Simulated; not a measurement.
All-electron atom: Pb4+ in [Kr] 4d10 4f14 5s1 5p6 5d10 6d1 (not the ground configuration).

All-electron calculation, scalar-relativistic Kohn-Sham, r2SCAN, spin-unpolarised, spherical densities, finite nucleus; meta-GGA in the generalised Kohn-Sham scheme; Fermi nuclear charge, rms radius 5.5012 fm. Program: a radial shooting solver on a logarithmic mesh with Libxc functionals.

Energy parts (Ry):
part                        energy
total                  -41737.5123
kinetic                 47142.4756
electron-nucleus      -103873.1050
Hartree                 15763.0344
exchange-correlation     -769.9174

Orbitals (lengths in bohr, moments of r in powers of bohr; <r^-3> diverges for s and p1/2; r(max) is where P^2 peaks):
[
 {"orbital": "1s", "occ.": "2", "eigenvalue (Ry)": "-6485.497", "r(max)": "0.009845", "<r^4>": "3.540e-07", "<r^-3>": "-"},
 {"orbital": "2s", "occ.": "2", "eigenvalue (Ry)": "-1165.633", "r(max)": "0.05714", "<r^4>": "0.00005106", "<r^-3>": "-"},
 {"orbital": "2p", "occ.": "6", "eigenvalue (Ry)": "-1000.521", "r(max)": "0.04761", "<r^4>": "0.00004240", "<r^-3>": "29570"},
 {"orbital": "3s", "occ.": "2", "eigenvalue (Ry)": "-283.7969", "r(max)": "0.1610", "<r^4>": "0.001827", "<r^-3>": "-"},
 {"orbital": "3p", "occ.": "6", "eigenvalue (Ry)": "-236.2478", "r(max)": "0.1612", "<r^4>": "0.002042", "<r^-3>": "6877"},
 {"orbital": "3d", "occ.": "10", "eigenvalue (Ry)": "-187.5713", "r(max)": "0.1315", "<r^4>": "0.001572", "<r^-3>": "832.2"},
 {"orbital": "4s", "occ.": "2", "eigenvalue (Ry)": "-67.92350", "r(max)": "0.3623", "<r^4>": "0.03981", "<r^-3>": "-"},
 {"orbital": "4p", "occ.": "6", "eigenvalue (Ry)": "-52.27044", "r(max)": "0.3821", "<r^4>": "0.05335", "<r^-3>": "1687"},
 {"orbital": "4d", "occ.": "10", "eigenvalue (Ry)": "-34.03359", "r(max)": "0.3883", "<r^4>": "0.07175", "<r^-3>": "181.1"},
 {"orbital": "4f", "occ.": "14", "eigenvalue (Ry)": "-13.93346", "r(max)": "0.3506", "<r^4>": "0.1164", "<r^-3>": "36.78"},
 {"orbital": "5s", "occ.": "1", "eigenvalue (Ry)": "-14.67626", "r(max)": "0.7880", "<r^4>": "0.9386", "<r^-3>": "-"},
 {"orbital": "5p", "occ.": "6", "eigenvalue (Ry)": "-10.29060", "r(max)": "0.8776", "<r^4>": "1.602", "<r^-3>": "318.7"},
 {"orbital": "5d", "occ.": "10", "eigenvalue (Ry)": "-5.23495", "r(max)": "1.046", "<r^4>": "4.441", "<r^-3>": "24.30"},
 {"orbital": "6d", "occ.": "1", "eigenvalue (Ry)": "-1.79626", "r(max)": "2.983", "<r^4>": "190.3", "<r^-3>": "3.198"}
]

The highest occupied level is 6d at -24.439 eV. The electron density at the nucleus is 2.952e+06 e/bohr^3 (large components only).

Cost: the calculation behind this took 0.14 s on one thread (processor not recorded).
